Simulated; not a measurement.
A set of 12 reactions (substitution), with CCSD(T)/CBS values in kJ/mol:

```json
{"reaction": "`C#CC(=O)O` + `N=CO` → `C#COC=N` + `O=CO`", "ΔE": "89.5"}
{"reaction": "`CBCSC` + H–F → `CSCF` + `BC`", "ΔE": "98.0"}
{"reaction": "`C[O][Mg][SH]` + `NC[TeH]` → `CNC[TeH]` + `[OH][Mg][SH]`", "ΔE": "-33.8"}
{"reaction": "`[CH3][AlH][CH2][TeH]` + H–F → `[CH3][AlH][CH2]F` + H₂Te", "ΔE": "122.5"}
{"reaction": "`[CH3][AlH][NH][AlH2]` + `[OH][AlH][SH]` → `C[O][AlH][SH]` + `[AlH2][NH][AlH2]`", "ΔE": "105.7"}
{"reaction": "`CCCC(=O)OC` + `SS` → `CCSS` + `COC(C)=O`", "ΔE": "-8.9"}
{"reaction": "`CC(F)OC(F)F` + `[NH2][Al]([NH2])[OH]` → `C[NH][Al]([NH2])[OH]` + `FCOC(F)F`", "ΔE": "74.4"}
{"reaction": "`[CH3][Al-]1([CH3])[O]C=CC=[O+]1` + `[Li][OH]` → `[Li-]1[O]C=CC=[O+]1` + `[CH3][Al]([CH3])[OH]`", "ΔE": "-38.2"}
{"reaction": "`CC(F)OC(F)F` + `C[SiH2]O` → `C[SiH2]OC(F)F` + `CC(O)F`", "ΔE": "-3.7"}
{"reaction": "`CC1=CC(C(F)(F)F)=[O+][Ti-]([OH])([OH])([OH])[O]1` + `[CH3][Ga]([CH3])[OH]` → `CC1=CC(C(F)(F)F)=[O+][Ga-]([CH3])([CH3])[O]1` + `[OH][Ti]([OH])([OH])[OH]`", "ΔE": "-43.0"}
{"reaction": "`C/N=C\\[SiH3]` + `[AlH2][SeH]` → `C/N=C\\[Se][AlH2]` + SiH₄", "ΔE": "12.2"}
{"reaction": "`CNCC=S` + H₂Te → `CNC[TeH]` + `C=S`", "ΔE": "19.5"}
```

Computed with an electronic-structure code on PBE0-D4/def2-TZVP structures; ΔE is electronic, products minus reactants. CBS: MP2 limit from def2 TZ/QZ plus the TZ coupled-cluster correction, frozen cores. This one scheme is used for every species. Double bonds are as drawn, so ΔE can hold a change between cis and trans. Functionals use def2-TZVPP. B3LYP here is the variant with VWN-RPA as its local correlation; programs differ in this. Elements past krypton have def2 core potentials. For Ga, Li, Mg, Se, Te, Ti outer-core shells are correlated without core-valence functions, which leaves a few kJ/mol of doubt a bond. Scalar relativity is left out up to krypton. One conformer a species, not always the lowest. Close contacts that the SMILES don't draw, and that count in the energies: Te···Al 2.86 Å in `[CH3][AlH][CH2][TeH]`.

(1) Give the mean, mean absolute and largest difference (level minus CCSD(T)/CBS, kJ/mol) for: PBE-D4, PBE0-D4, ωB97X-V, ωB97M-V, B2PLYP, PBE, PBE0, B3LYP, HF/def2-TZVPP, SCS-MP2/def2-TZVPP, HF/def2-QZVPP, SCS-MP2/def2-QZVPP, HF/CBS(def2), MP2/CBS(def2). (Best estimate.)

The largest T1 diagnostic in the set is 0.024, for `[OH][Ti]([OH])([OH])[OH]` (customary mark 0.02).

CCSD(T)/CBS is a level of theory with its own doubt, and the functionals carry their triple-zeta basis error, so these figures describe this set and don't rank the functionals.

Results:

(1) The program gave:
```json
{"level": "PBE-D4", "mean": "-5.8", "mean absolute": "7.5", "largest": "-16.2"}
{"level": "PBE0-D4", "mean": "-4.0", "mean absolute": "6.2", "largest": "-14.2"}
{"level": "ωB97X-V", "mean": "-5.8", "mean absolute": "8.8", "largest": "-31.7"}
{"level": "ωB97M-V", "mean": "-3.7", "mean absolute": "6.3", "largest": "-24.9"}
{"level": "B2PLYP", "mean": "-6.0", "mean absolute": "7.5", "largest": "-25.5"}
{"level": "PBE", "mean": "-6.9", "mean absolute": "9.0", "largest": "-25.2"}
{"level": "PBE0", "mean": "-5.1", "mean absolute": "7.7", "largest": "-22.2"}
{"level": "B3LYP", "mean": "-8.8", "mean absolute": "11.5", "largest": "-42.8"}
{"level": "HF/def2-TZVPP", "mean": "-9.3", "mean absolute": "16.9", "largest": "-55.1"}
{"level": "SCS-MP2/def2-TZVPP", "mean": "-4.1", "mean absolute": "4.4", "largest": "-15.0"}
{"level": "HF/def2-QZVPP", "mean": "-9.0", "mean absolute": "16.8", "largest": "-55.1"}
{"level": "SCS-MP2/def2-QZVPP", "mean": "-2.5", "mean absolute": "2.8", "largest": "-9.7"}
{"level": "HF/CBS(def2)", "mean": "-9.0", "mean absolute": "16.8", "largest": "-55.1"}
{"level": "MP2/CBS(def2)", "mean": "1.6", "mean absolute": "5.8", "largest": "18.8"}
```

Wall-clock times of runs on species here (2 to 23 atoms): PBE-D4/def2-TZVPP single point (44 runs), 0.2 to 11 s each on 2 to 11 threads, plus one NVIDIA H100 GPU for 5 of the runs; B97M-V/def2-TZVPP single point (37 runs), 0.45 to 21 s each on 2 to 11 threads, plus one NVIDIA H100 GPU for 3 of the runs; wB97M-V/def2-TZVPP single point (44 runs), 0.55 to 25 s each on 2 to 11 threads, plus one NVIDIA H100 GPU for 5 of the runs; CCSD(T)/def2-QZVPP single point (12 runs), 0.75 s to 9.2 min each on 2 threads, plus one NVIDIA H100 GPU for 4 of the runs; PBE0-D4/def2-TZVP relaxation (44 runs), 0.76 s to 1.9 min each on 2 to 11 threads, plus one NVIDIA H100 GPU for 5 of the runs; PBE0-D4/def2-TZVP vibrational analysis (34 runs), 1.2 s to 4.7 min each on 2 to 4 threads. They ran on various AMD EPYC, Arm Neoverse and Intel Xeon processors (where recorded). Some hosts and some GPUs were shared with other jobs. The program was a development build.
